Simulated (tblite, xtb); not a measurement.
CH₂I, charge +1, singlet, at a GFN2-xTB geometry (a state made from the parent by changing its charge). Base run: GFN1-xTB (xtb 6.7.1).

xtb was given this input:
```
$ xtb mol.xyz --gfn 1 --chrg 1 --json

# file mol.xyz
4

C     -1.70027081    -0.01933978    -0.01336973
I      0.27737169     0.00315497     0.00218105
H     -2.26005831     0.91811032    -0.04479860
H     -2.23901642    -0.96928517     0.00942106
```

Programs used: tblite, xtb; a row that names a program was run with it.

Each row names what was changed in the base input (with any setting that the change needs).

```
change                                                         ΔE vs base (kcal/mol)  HOMO-LUMO gap (eV)  G_solv (kcal/mol)  SCF cycles
-------------------------------------------------------------  ---------------------  ------------------  -----------------  ----------
base                                                                           0.000                1.89                  -          10
program = tblite; method = gfn1; option = (--alpb, water)                     -44.85                   -                  -           -
alpb = dmf                                                                    -43.02                1.87             -43.07          10
etemp = 5000                                                                   -4.06                2.03                  -          10
program = tblite; method = gfn1; option = (--efield, 0,0,0.1)                 -0.034                   -                  -           -
gbsa = chcl3                                                                  -56.92                1.98             -57.66          10
program = tblite; method = gfn1; option = --grad                               0.000                   -                  -           -
```

ALPB and GBSA are two models with their own fitted parameters for each solvent, which aren't always the measured dielectric constant.
